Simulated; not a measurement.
Someone meant to run PBE/def2-SVP on bromotrifluoromethane (CBrF$_{3}$), singlet, at a GFN2-xTB geometry.

Here is a job for the program.
Input:
```yaml
crystal:
  periodic: [false, false, false]
  atoms:
    - {symbol: F, position: [-1.25521109, -0.59016274, -1.10733380]}
    - {symbol: C, position_ang: [-0.81788382, 0.01960982, -0.02293889]}
    - {symbol: F, position_ang: [-1.31527921, -0.58708967, 1.03701563]}
    - {symbol: F, position_ang: [-1.24067541, 1.26863000, -0.03657222]}
    - {symbol: Br, position_ang: [1.12022270, -0.02685878, 0.03141848]}
basis:
  gaussian:
    orbitals: def2-SVP
hamiltonian:
  xc: pbe
```

Output, abridged:

```
Error: invalid value for `crystal.atoms`: an atom of a molecule in open space has symbol and position_ang alone
```

Question: Find the mistake and give the fix.

Answer: position was typed without its unit. The program stops before any SCF cycle: `Error: invalid value for 'crystal.atoms': an atom of a molecule in open space has symbol and position_ang alone`. Mend: position_ang.
```diff
   atoms:
-    - {symbol: F, position: [-1.25521109, -0.59016274, -1.10733380]}
+    - {symbol: F, position_ang: [-1.25521109, -0.59016274, -1.10733380]}
```
The mended run converges to -2910.51247 Eh.
